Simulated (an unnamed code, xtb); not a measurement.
Ranking isomers of C3H9ClOSi

3 gas-phase structures of C3H9ClOSi, from a drawn sample of its isomers (lower ones may exist). Each was relaxed with GFN2-xTB; where two conformers were screened, the lower at r2SCAN-D4/def2-SVP is listed:

A. `CO[Si@@H](C)CCl`, a singlet
B. `COC[Si@@H](C)Cl`, a singlet
C. `CO[Si](C)(C)Cl`, a singlet

Problem. Estimate their order in r2SCAN-D4/def2-SVP energy at these geometries, lowest first.

Solution. Calculated order at r2SCAN-D4/def2-SVP: C (0.0), B (44.9), A (47.5) kcal/mol.

Energies above the lowest of each column, in kcal/mol; the last columns are at B3LYP-D3(BJ)/def2-SVP geometries:

| structure | GFN2-xTB | HF/STO-3G | r2SCAN-D4/def2-SVP | B3LYP-D3(BJ)/def2-SVP | CCSD(T)/def2-SVP + ΔMP2/def2-TZVPP |
| --- | --- | --- | --- | --- | --- |
| C | 0.0 | 0.0 | 0.0 | 0.0 | 0.0 |
| B | 32.1 | 23.8 | 44.9 | 44.4 | 48.8 |
| A | 28.0 | 46.4 | 47.5 | 45.5 | 46.2 |

Every level run on C puts it lowest or level with the lowest. CCSD(T)/def2-SVP + ΔMP2/def2-TZVPP orders those it was run on as C (0.0), A (46.2), B (48.8) kcal/mol. Flexible structures stand in one conformer each, not always the lowest. The ΔMP2 step shifts differences by up to 4.3 kcal/mol, which makes them less sure. ΔMP2 is the change of the MP2 energy from the smaller to the larger basis.

Programs: unnamed code, xtb 6.7.1.

Wall time of the runs with 15 atoms in the input: unnamed code (15 runs), 0.22 to 34 s each. They ran on 2 threads of Arm Neoverse V2. Each time covers all that its run computed. The hosts were shared, so the times are rough. The unnamed code was a development build.
